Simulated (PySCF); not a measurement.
Isomers of C7H12GaN, from PBE0-D3(BJ)/def2-SVP geometry optimisation, gas phase in PySCF 2.14.0. One conformer each, no zero-point energy, no frequencies.

Question: Which isomer lies lowest at this level?
A. `Cc1ccc[n+]([GaH3-])c1C`: A = 2208, B = 704.9, C = 542.1 MHz, dipole 6.67 D
B. `[CH2:1]=[C:2]([CH3:3])[C@@H:4]([C:5]#[C:6][CH3:7])[NH:8][GaH2:9]` with C1–C2–C4–C5 -117°, C2–C4–N8–Ga9 -117°: A = 1182, B = 790.1, C = 509.6 MHz, dipole 1.30 D
C. `[CH3:1][Ga@@H-:2]([NH3+:3])[c:4]1[cH:5][cH:6][cH:7][cH:8][cH:9]1` with C1–Ga2–C4–C5 -11°: A = 2394, B = 671.6, C = 614.0 MHz, dipole 4.83 D

Answer: C. That is `[CH3][Ga@@H-]([NH3+])[c]1ccccc1`, 8.9 kcal/mol below the next.

| SMILES | mapped SMILES | E (Eh) | relative (kcal/mol) | relative (kJ/mol) | dipole (D) |
| --- | --- | --- | --- | --- | --- |
| [CH3][Ga@@H-]([NH3+])[c]1ccccc1 | [CH3:1][Ga@@H-:2]([NH3+:3])[c:4]1[cH:5][cH:6][cH:7][cH:8][cH:9]1 | -2252.48429 | 0.0 | 0.0 | 4.83 |
| Cc1ccc[n+]([GaH3-])c1C | [CH3:1][c:2]1[cH:3][cH:4][cH:5][n+:6]([GaH3-:7])[c:8]1[CH3:9] | -2252.47013 | 8.9 | 37.2 | 6.67 |
| C=C(C)[C@@H](C#CC)[NH][GaH2] | [CH2:1]=[C:2]([CH3:3])[C@@H:4]([C:5]#[C:6][CH3:7])[NH:8][GaH2:9] | -2252.37126 | 70.9 | 296.8 | 1.30 |

Timing: 3 timed runs behind this (PBE0-D3(BJ)/def2-SVP geometry optimisation; inputs of 21 atoms) needed 4 to 31 min of wall time each, on one thread of various Arm Neoverse processors. The hosts were shared with other jobs.
